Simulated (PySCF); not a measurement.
A GIAO shielding run with PySCF 2.14.0 with density-fitted response routines (density fitting, scalar relativity only through the core potential, gas phase) on SMILES C[N](C)(C)->[In]([Cl])([Cl])[Cl], C3H9Cl3InN:

```
$ OMP_NUM_THREADS=1 python probes_run.py task.json out

{"job": {"kind": "nmr", "xc": "PBE0", "basis": {"default": "pcSseg-1", "In": "def2-TZVP"}}, "charge": 0, "multiplicity": 1}
In     0.077982     0.026831    -2.046239
N     -0.003900    -0.005306     0.236601
C      0.632327     1.225216     0.719145
C     -1.418189    -0.060502     0.624623
C      0.719115    -1.197335     0.693507
H      0.618427     1.265034     1.822171
H      0.095055     2.093507     0.312604
H      1.672284     1.258356     0.365474
H     -1.938955     0.819951     0.223130
H     -1.875995    -0.963620     0.197841
H     -1.519824    -0.078697     1.723695
H      0.240633    -2.092955     0.272792
H      1.757425    -1.151176     0.336348
H      0.710399    -1.259711     1.795506
Cl     2.414228     0.091017    -2.338822
Cl    -1.127877     2.008544    -2.427474
Cl    -1.081674    -1.979736    -2.450673
```

Hardware: 1 thread of an Arm Neoverse V1, shared host. The job also computes population analyses, field gradients.

**Question.** How large is the calculation?

**Answer.** 106 electrons, 235 basis functions and 1263 auxiliary functions.

**Question.** How long does it take, and how much memory does it need?

**Answer.** 70 s of wall time, with 12 SCF cycles and 5 response iterations; peak memory 1.4 GiB. Times on a shared host scatter by some tens of per cent.

**Question.** And these other runs on the same molecule and hardware: GIAO shielding at wB97X-D/pcSseg-1 (def2-TZVP on In)?

**Answer.** wB97X-D/pcSseg-1 (def2-TZVP on In): 235 functions, 88 s.
